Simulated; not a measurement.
The structure below was handed to an optimiser as a first guess. [trisilane]+ (intended: bonds 8 H–Si, 2 Si–Si), bond Si1-Si2 stretched by 1.4 A.

```xyz
11

Si     2.4746     1.3388    -0.0181
Si    -0.1820    -1.2581    -0.1160
Si    -2.3322    -0.4244     0.1018
H      3.8424     0.8355    -0.1539
H      2.2908     2.3224    -1.0884
H      2.4354     2.0867     1.2413
H      0.0692    -2.2679     0.9266
H     -0.0729    -2.0362    -1.3619
H     -2.6369     0.5343    -0.9635
H     -2.4922     0.2985     1.3662
H     -3.3959    -1.4292     0.0662
```
Charge +1, spin multiplicity 2.

Level of theory: PBE-D3(BJ)/def2-TZVP, unrestricted.

After 16 energy evaluations the energy has fallen by 42.9 kcal/mol and the intended bonds are there. Against the start: Newly counted as bonds: Si1–Si2 (3.72 → 2.45 Å). The end point (C2v): first-order saddle, 69i cm⁻¹. The lowest imaginary mode moves mainly H9, H10, H6, H5, H11. The symmetry of the start probably held the run here.
Followed downhill from there, the structure relaxes by a further 0.19 kcal/mol and now the bonds are those of the previous point (now against before: another conformation, H–Si–Si–Si torsions 43/81/161° against 63/180°). The end point (C2): minimum.

Final geometry:
Bonds (Å): Si1–Si2 2.451, Si1–H4 1.500, Si1–H5 1.486, Si1–H6 1.485, Si2–Si3 2.451, Si2–H7 1.487, Si2–H8 1.487, Si3–H9 1.485, Si3–H10 1.486, Si3–H11 1.500; angles (°): Si2–Si1–H4 94.9, Si2–Si1–H5 109.4, Si2–Si1–H6 104.6, H4–Si1–H5 114.1, H4–Si1–H6 115.7, H5–Si1–H6 115.4, Si1–Si2–Si3 83.7, Si1–Si2–H7 112.0, Si1–Si2–H8 115.0, Si3–Si2–H7 115.0, Si3–Si2–H8 112.0, H7–Si2–H8 115.3, Si2–Si3–H9 104.6, Si2–Si3–H10 109.4, Si2–Si3–H11 94.9, H9–Si3–H10 115.4, H9–Si3–H11 115.7, H10–Si3–H11 114.1.

At the end point <S²> = 0.75. Bonds are judged by distance (1.2 times the sum of covalent radii, 1.32 for bridging hydrogen, 1.5 where pieces are held stiffly; atoms across a flat four-ring of two O, N, S or halogen bridges, and doubly bridged s-block atoms, are not joined).
